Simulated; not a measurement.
`C[CH](C)[AlH][NH2]` + H₂ → propane + `[NH2][AlH2]`  (hydrogenolysis of a C–Al bond)

Calculated with an electronic-structure code (gas phase, PBE0-D4/def2-TZVP geometries, no zero-point term in ΔE). CCSD(T)/CBS adds triple-zeta CCSD(T) − MP2 to the extrapolated MP2 energy (def2 sets, frozen cores). This one scheme is used for every species. Functionals use def2-TZVPP. B3LYP here is the variant with VWN-RPA as its local correlation; programs differ in this. HSE06 is defined as in plane-wave codes. Each species was taken in one conformer, which may not be the lowest.

| level | ΔE (kcal/mol) | difference from CCSD(T)/CBS |
| --- | --- | --- |
| LDA (SPW92) | -9.4 | 0.8 |
| r2SCAN0-D4 | -10.8 | -0.6 |
| HSE06-D4 | -10.4 | -0.2 |
| ωB97X-V | -11.4 | -1.2 |
| ωB97M-V | -10.4 | -0.2 |
| BLYP | -13.2 | -3.0 |
| B3LYP | -13.8 | -3.6 |
| HSE06 | -12.1 | -1.9 |
| BHLYP | -15.1 | -4.9 |
| LC-ωPBE | -12.5 | -2.3 |
| HF/def2-SVP | -19.4 | -9.2 |
| CCSD/def2-SVP | -14.1 | -3.9 |
| CCSD(T)/def2-SVP | -13.1 | -2.9 |
| SCS-MP2/def2-TZVPP | -11.3 | -1.1 |
| HF/def2-QZVPP | -18.8 | -8.6 |
| CCSD/CBS(def2) | -11.6 | -1.4 |
| CCSD(T)/CBS | -10.2 | 0 |

Q: What do rigid-rotor, harmonic-oscillator terms from PBE0-D4/def2-TZVP frequencies (298.15 K, 1 bar) make of the CCSD(T)/CBS value? (An estimate is asked.)

A: Computed: ΔZPE = +4.3 kcal/mol, ΔH = -7.3 kcal/mol, ΔS = 22 J/(mol·K), ΔG = -8.8 kcal/mol. Modes under 50 cm⁻¹ make the entropy rough.

Largest T1 diagnostic among the species: 0.011.

Leaving LDA and LC-ωPBE aside and taking each functional with its dispersion term where it has one, the values, not all of them listed here, spread over 5.9 kcal/mol, from B97M-V to revPBE-D4. LDA lies +1.6 kcal/mol from PBE without D4. The D4 term adds +3.1 kcal/mol with B3LYP and +1.8 kcal/mol with PBE0; it sums over pairs of atoms, weighted by their polarisabilities, and B3LYP, whose exchange is more repulsive, gets the larger term. In def2-TZVPP, CCSD(T) changes the Hartree–Fock value by +8.0 kcal/mol (the triples alone add +1.5 kcal/mol) and MP2 changes it by +9.5 kcal/mol.

CCSD(T)/CBS has its own doubt, a few kJ/mol and more with outer-core shells, so smaller differences from it don't rank the levels.

Wall times of runs on species here (2 to 15 atoms): CCSD(T)/def2-SVP single point (4 runs), 0.1 to 20 s each on 2 threads; r2SCAN0-D4/def2-TZVPP single point (4 runs), 0.15 to 10 s each on 2 threads, plus one NVIDIA H100 GPU for one of the runs; PBE0-D4/def2-TZVP relaxation (4 runs), 0.15 to 37 s each on 2 threads, plus one NVIDIA H100 GPU for one of the runs; PBE0-D4/def2-TZVP vibrational analysis (4 runs), 0.15 s to 3.3 min each on 2 threads, plus one NVIDIA H100 GPU for one of the runs. The processor was AMD EPYC 7R13 (where recorded). Some hosts and some GPUs were shared, so the times are rough. The program was a development build.
